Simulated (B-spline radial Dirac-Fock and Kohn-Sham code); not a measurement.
Core-level shifts of einsteinium with charge state

Calculated with a B-spline atomic structure program, using relaxed Dirac-Fock hole states (ΔSCF) with Breit and QED corrections and a finite nucleus. Each ion is free and in its tabulated ground configuration. Correlation and solid-state effects are left out.

Reference: Es⁸²⁺, [Ne] 3s2 3p5, with K (1s) 146259.6 eV, L1 (2s) 34367.3 eV. Shifts from it, in eV (a dash: the subshell is empty, belongs to an open shell averaged over j, or its hole state is left out as unreliable):

```
  ion  configuration   K (1s)  L1 (2s)
Es⁸³⁺   [Ne] 3s2 3p4   +299.9   +248.0
Es⁸⁴⁺   [Ne] 3s2 3p3        ?        ?
Es⁸⁵⁺   [Ne] 3s2 3p2   +906.7   +748.7
Es⁸⁶⁺   [Ne] 3s2 3p1  +1213.7  +1001.5
Es⁸⁷⁺       [Ne] 3s2  +1523.0  +1256.0
Es⁸⁸⁺       [Ne] 3s1        –        –
Es⁸⁹⁺   [He] 2s2 2p6  +2141.6  +1749.2
Es⁹⁰⁺   [He] 2s2 2p5  +2871.7  +2210.0
Es⁹¹⁺   [He] 2s2 2p4  +3608.4  +2673.9
Es⁹²⁺   [He] 2s2 2p3  +4351.4  +3141.1
```

**Question.** Give the missing shifts for Es⁸⁴⁺.

**Answer.** K (1s) +602.1, L1 (2s) +497.5 (eV).
